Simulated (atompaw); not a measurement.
# Sb (Z = 51): PAW (atompaw) pseudisation with PBE, non-relativistic reference atom.

Sb (Z = 51), PAW, made with atompaw 4.2.0.5 (PBE, non-relativistic). Core [Kr], reference 4d10 5s2 5p2.5 (charge +0.5). Waves: 5s (bound): rc 2.05 bohr; 5s channel at -0.75 Ry: rc 2.05 bohr; 5p (bound): rc 2.05 bohr; 5p channel at 0.3 Ry: rc 2.05 bohr; 4d (bound): rc 1.55 bohr; 4d channel at -0.3 Ry: rc 1.55 bohr. Local part: ultrasoft scheme with l = 3 at 0 Ry, radius 1.75 bohr. Core correction: smooth core density matched at 1.20 bohr. Augmentation charge: sinc compensation charge, radius 1.90 bohr; PAW radius 2.05 bohr; waves and projectors: custom rrkj gramschmidtortho.

All-electron outer shells of the reference configuration (PBE, non-relativistic, ld1.x):

```tsv
shell	level (eV)	outermost node (bohr)	outermost maximum (bohr)
4p	-103.46	0.40	0.77
4d	-39.28	0.38	0.84
5s	-15.60	0.98	1.98
5p	-8.33	1.06	2.32
```

What the tests gave:

- Cutoffs needed: 50 Ry and 100 Ry (the cutoffs (Ry, on a coarse ladder) from which the occupation-weighted sum of valence levels, in a spherical-Bessel basis at the reference potential, stays within 10 and 1 mRy of its value at 400 Ry)
- Ghost test: ghost state, extra bound levels that the all-electron valence spectrum of the same l lacks: s at -87.0 eV; a true bound ghost makes a file unfit for plane-wave use (spherical-Bessel basis up to 400 Ry, 20 bohr box)
- Lowest eigenvalue of the overlap operator: 0.23 (d channel)
- Overlap eigenvalues printed by atompaw (projector basis): 0.329, 0.864, 1.13, 1.57, 6.04, 14.3
- Share of each valence orbital outside the PAW sphere: 5s 57 %, 5p 76 %, 4d 2 %

Generation and tests took about 0.63 s on one core of a shared server CPU.
